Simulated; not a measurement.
Isolated molecules relaxed with PBE0-D4/def2-TZVP; ΔE leaves out vibrations. CCSD(T)/CBS is the MP2 limit (def2-TZVPP, def2-QZVPP) plus CCSD(T) − MP2 in def2-TZVPP, frozen cores. Double bonds are as drawn, so ΔE can hold a change between cis and trans. Functionals use def2-TZVPP. For Br outer-core shells are correlated without core-valence functions, which leaves a few kJ/mol of doubt a bond. Scalar relativity is left out up to krypton. One conformer a species, not always the lowest.

Reaction (formal exchange of groups at the Si–Br bond): `[SiH3]N([SiH3])[Si]Br` + `N/C=C\F` → `N[Si]N([SiH3])[SiH3]` + `F/C=C/Br`

```json
{"species": "`[SiH3]N([SiH3])[Si]Br`", "r2SCAN0 energy (Eh)": "-3500.98447"}
{"species": "`N/C=C\\F`", "r2SCAN0 energy (Eh)": "-233.13063"}
{"species": "`N[Si]N([SiH3])[SiH3]`", "r2SCAN0 energy (Eh)": "-982.76965"}
{"species": "`F/C=C/Br`", "r2SCAN0 energy (Eh)": "-2751.32192"}
```

**Question.** Work out ΔE.

**Answer.** ΔE = (-982.76965) + (-2751.32192) − (-3500.98447) − (-233.13063) = 0.02353 Eh = +61.8 kJ/mol. CCSD(T)/CBS gives +55.8 kJ/mol.

Largest T1 diagnostic among the species: 0.013.

In def2-TZVPP, CCSD(T) changes the Hartree–Fock value by −9.2 kJ/mol (the triples alone add −0.2 kJ/mol) and MP2 changes it by −8.0 kJ/mol. Leaving LDA and LC-ωPBE aside and taking each functional with its dispersion term where it has one, the values, not all of them listed here, spread over 10.7 kJ/mol, from B97M-V to HSE06-D4. LDA lies +3.4 kJ/mol from PBE without D4. At CCSD(T), def2-SVP lies +9.2 kJ/mol from the extrapolated value and def2-TZVPP −8.0 kJ/mol.

Wall-clock times of runs on species here (6 to 11 atoms): LC-wPBE/def2-TZVPP single point (3 runs), 1.7 to 3.6 s each on 2 to 3 threads, plus one NVIDIA H100 GPU for one of the runs; CCSD(T)/def2-QZVPP single point, 2.4 min on one NVIDIA H100 GPU, with 3 threads. They ran on Arm Neoverse V1 or Arm Neoverse V2 (where recorded). Some hosts and some GPUs were shared, and the program was a development build.
